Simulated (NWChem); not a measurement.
|  | SMILES | formula | geometry optimised at |
|---|---|---|---|
| A | [Cl][SbH][Cl] | SbHCl2 | PBE0/def2-SVP |
| B | [Cl][Sb]([F])[Cl] | SbCl2F | PBE0/def2-SVP |
| C | CC(F)F | C2H4F2 | PBE0/def2-SVP |
| D | [Cl][Sb]([Cl])[Br] | SbBrCl2 | PBE0/def2-SVP |

Question: Rank by lowest singlet excitation energy, lowest first, as NWChem gives it at PBE0/def2-SVPD, TDA; def2 core potentials past Kr.

Answer: A (4.74 eV), D (5.01 eV), B (5.76 eV), C (9.25 eV)
